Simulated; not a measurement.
# Cost against result

Saddle point of CH₉ClSi₂, singlet (CH₆Si ([CH3][SiH3]) + SiH₃Cl ([SiH3][Cl]) → CH₆Si ([CH3][SiH3]) + SiH₃Cl ([SiH3][Cl]); bonds formed: Si1–C7, Cl2–Si6; bonds broken: Si1–Cl2, Si6–C7), PBE0-D4/def2-TZVP structure:

```
13
angstrom
Si -0.9498 -0.5430 -1.0196
Cl 0.9917 -1.9081 -0.2158
H -0.6068 -1.0907 -2.3478
H -1.8840 0.5859 -1.3452
H -1.7319 -1.3794 -0.0911
Si 0.4748 -0.0781 1.4159
C 0.3757 0.9063 -0.3928
H 1.8633 -0.2845 1.8753
H -0.5715 -1.0008 1.8927
H 0.0977 1.2326 2.0429
H 0.6222 0.7131 -1.4552
H 1.4328 0.9776 -0.0695
H -0.1144 1.8691 -0.2899
```

Barriers are electronic and count from the start structure reached by relaxing down the imaginary mode.

Computed with an electronic-structure code (basis: as named in each row); correlated methods freeze the cores. B3LYP uses VWN-RPA correlation. Extrapolation: Hartree–Fock as exp(−7.88 √X), correlation as X^−2.97.

Times are rough, for one single point on 8 threads of a shared host (Arm Neoverse V1).

The estimate by CCSD(T) at an estimated basis limit (MP2 extrapolated from triple and quadruple zeta, plus CCSD(T) − MP2 in triple zeta) is 264.3 kJ/mol.

```
      method       basis  time (s)  barrier (kJ/mol)  method less estimate
          HF      STO-3G   under 1             519.1                 254.8
      PBE-D4      STO-3G   under 1             358.5                  94.2
       SPW92    def2-SVP   under 1             211.3                 -53.0
      PBE-D4    def2-SVP   under 1             244.2                 -20.1
    B3LYP-D4       6-31G   under 1             296.5                  32.2
     PBE0-D4    def2-SVP   under 1             257.3                  -6.9
       SPW92  def2-TZVPP         1             198.9                 -65.4
      PBE-D4  def2-TZVPP         2             232.1                 -32.2
     BLYP-D4  def2-TZVPP         2             262.4                  -1.9
    B3LYP-D4  def2-TZVPP         2             272.0                   7.8
    BHLYP-D4  def2-TZVPP         2             287.5                  23.2
     PBE0-D4  def2-TZVPP         3             245.3                 -19.0
CAM-B3LYP-D4  def2-TZVPP         3             279.6                  15.3
     CCSD(T)    def2-SVP         3             309.9                  45.6
     wB97M-V    def2-SVP         3             266.4                   2.1
   r2SCAN-D4  def2-TZVPP         3             250.1                 -14.2
  r2SCAN0-D4  def2-TZVPP         4             256.7                  -7.6
  RPA on PBE  def2-TZVPP         4             272.9                   8.6
      B2PLYP  def2-TZVPP         4             280.1                  15.8
    PBE-QIDH  def2-TZVPP         4             256.9                  -7.4
     wB97X-V  def2-TZVPP         6             267.4                   3.1
      B97M-V  def2-TZVPP         7             266.9                   2.7
     wB97M-V  def2-TZVPP         7             254.4                  -9.9
         MP2  def2-QZVPP        20             258.5                  -5.8
     CCSD(T)  def2-TZVPP       110             271.3                   7.0
```

All methods are single points on the PBE0-D4 structures.

No T1 diagnostic of these runs exceeds 0.011.

Ligand swaps between two centres remove the fluorinated layer in thermal atomic layer etching, and scramble precursors in the gas phase.

Labels in which every atom is bracketed show which atoms are joined, not bond orders.
